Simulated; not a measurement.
Correlation energies from several functionals, in hartree. Species: N3+ [He] 2s2; As4+ [Ar] 3d10 4s1; Be [He] 2s2. Method: non-relativistic Kohn-Sham, exchange-only LDA, spin-polarised, spherical densities, point nucleus; computed with a radial shooting solver on a logarithmic mesh with Libxc functionals. Every spin shell is full or empty, so the densities are truly spherical. Functionals are evaluated on that one density, not self-consistently.

functional        N3+     As4+         Be
PW92         -0.29148  -2.7553   -0.22266
PZ           -0.29107  -2.7512   -0.22237
Wigner       -0.20343  -1.5404   -0.18283
Chachiyo     -0.28555  -2.7165   -0.21750
PBEsol       -0.12162  -1.6520   -0.10341
LYP          -0.11991  -1.4511  -0.094532
P86          -0.11398  -1.6386  -0.092437
TPSS         -0.10027  -1.4456  -0.085952
revTPSS      -0.10507  -1.4644  -0.091601
SCAN        -0.099813  -1.4467  -0.082807
r2SCAN       -0.10013  -1.4563  -0.082977
B95          -0.12446  -1.7578  -0.091494

Timing: 3 timed runs behind this needed 0.07 to 0.16 s of wall time each, on one thread (processor not recorded).
